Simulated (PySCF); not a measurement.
CH4ClFOSi, SMILES CO[SiH](F)Cl.

Geometry optimised at B3LYP-D3(BJ)/def2-SVP. Other conformers were not sampled.

Two levels are set side by side: PBE/def2-TZVP (PySCF) and CAM-B3LYP/def2-TZVP (PySCF). Same geometry, gas phase. Differences are taken from unrounded values.

| quantity | PBE |
|---|---|
| orbital gap (eV) | 7.17 |
| highest occupied level (eV) | -7.37 |
| lowest empty level (eV) | -0.20 |
| dipole moment (D) | 2.16 |
| mean polarisability (bohr³) | 52.3 |

Task: These are the PBE values. What does CAM-B3LYP give? (Estimate from the structure and the level; the computed values follow.)

Result: 
| quantity | CAM-B3LYP | PBE minus CAM-B3LYP |
|---|---|---|
| orbital gap (eV) | 12.09 | -4.92 |
| highest occupied level (eV) | -10.45 | 3.08 |
| lowest empty level (eV) | 1.64 | -1.84 |
| dipole moment (D) | 2.35 | -0.19 |
| mean polarisability (bohr³) | 49.6 | 2.7 |

Without exact exchange PBE keeps part of each electron's self-repulsion, which lifts occupied levels and narrows the gap. PBE's more diffuse valence density responds more strongly to a field. Differences between two approximate levels are no errors against the true value.

Rough cost on one machine, each run with all the roots and properties that it gave: CAM-B3LYP against PBE within a factor of 2.
